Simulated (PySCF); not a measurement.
**Two-component Hartree-Fock for Fr⁵²⁺ (francium, charge +52)**

Start: [Ar] 3d10 4s2 4p5; 4p1/2 filled at m_j = -1/2, +1/2; 4p3/2 filled at m_j = -1/2, +1/2, +3/2. Calculated with PySCF 2.14 in an even-tempered Gaussian basis (16 s from 8 bohr⁻², ratio 2.8; 14 p from 10 bohr⁻², ratio 2.8; 8 d from 18 bohr⁻², ratio 2.8; 4 f from 47 bohr⁻², ratio 3): generalised Hartree-Fock with the X2C-1e Hamiltonian and a Gaussian nucleus; one run each with spin-orbit coupling (SO) switched off, then screened by Boettger's factors.

```json
{"spinor shell": "1s1/2", "electrons": "2", "ε, spin-free (eV)": "-104577.5", "ε, screened SO (eV)": "-104518.8", "weight of nominal j (screened SO)": "1.000", "rms radius, screened SO (bohr)": "0.0166"}
{"spinor shell": "2s1/2", "electrons": "2", "ε, spin-free (eV)": "-21600.9", "ε, screened SO (eV)": "-21580.8", "weight of nominal j (screened SO)": "1.000", "rms radius, screened SO (bohr)": "0.0671"}
{"spinor shell": "2p1/2", "electrons": "2", "ε, spin-free (eV)": "-18731.5", "ε, screened SO (eV)": "-20859.5", "weight of nominal j (screened SO)": "1.000", "rms radius, screened SO (bohr)": "0.0565"}
{"spinor shell": "3s1/2", "electrons": "2", "ε, spin-free (eV)": "-7405.0", "ε, screened SO (eV)": "-7397.1", "weight of nominal j (screened SO)": "1.000", "rms radius, screened SO (bohr)": "0.169"}
{"spinor shell": "3p1/2", "electrons": "2", "ε, spin-free (eV)": "-6576.8", "ε, screened SO (eV)": "-7081.0", "weight of nominal j (screened SO)": "1.000", "rms radius, screened SO (bohr)": "0.161"}
{"spinor shell": "3p3/2", "electrons": "4", "ε, spin-free (eV)": "-6576.8", "ε, screened SO (eV)": "-6381.6", "weight of nominal j (screened SO)": "1.000", "rms radius, screened SO (bohr)": "0.178"}
{"spinor shell": "3d3/2", "electrons": "4", "ε, spin-free (eV)": "-5805.2", "ε, screened SO (eV)": "-5888.5", "weight of nominal j (screened SO)": "1.000", "rms radius, screened SO (bohr)": "0.154"}
{"spinor shell": "3d5/2", "electrons": "6", "ε, spin-free (eV)": "-5805.2", "ε, screened SO (eV)": "-5742.4", "weight of nominal j (screened SO)": "1.000", "rms radius, screened SO (bohr)": "0.158"}
{"spinor shell": "4s1/2", "electrons": "2", "ε, spin-free (eV)": "-3472.5", "ε, screened SO (eV)": "-3469.7", "weight of nominal j (screened SO)": "1.000", "rms radius, screened SO (bohr)": "0.355"}
{"spinor shell": "4p1/2", "electrons": "2", "ε, spin-free (eV)": "-3172.3", "ε, screened SO (eV)": "-3335.4", "weight of nominal j (screened SO)": "1.000", "rms radius, screened SO (bohr)": "0.346"}
{"spinor shell": "4p3/2", "electrons": "3", "ε, spin-free (eV)": "-3172.3", "ε, screened SO (eV)": "-3108.7", "weight of nominal j (screened SO)": "1.000", "rms radius, screened SO (bohr)": "0.370"}
```

(1) Where does 2p3/2 lie, and what is the 2p spin-orbit splitting (screened SO)?

| quantity | spin-free | screened SO |
| --- | --- | --- |
| E (hartree) | -22203.37271 | -22263.06500 |
| M_J | 3/2 | 3/2 |
| ⟨J²⟩ | 3.751 | 3.750 |
| ⟨L²⟩ | 2.000 | 2.145 |
| ⟨S²⟩ | 0.750 | 0.896 |

Each row is a mean over spinors that exchange with the open shell spreads, by up to 15.550 eV (4s1/2).

Breit and QED terms are absent; they matter most for the inner s and p1/2 levels.

Densities and radii are taken from the X2C orbitals without a picture-change correction, which distorts them close to the nucleus.

Without spin-orbit coupling the j labels of p, d and f shells carry no meaning; the spin-free column gives the mean over the occupied spinors of each nl shell.

## Answers

(1) At -17939.0 eV, 2920.5 eV above 2p1/2.

Of two timed runs behind this, the shorter needed 9.3 s of wall time and the longer 9.4 s, on one thread of Arm Neoverse N1. The hosts were shared with other jobs, which can slow a run. Work shared with other runs, such as the integrals, isn't counted.
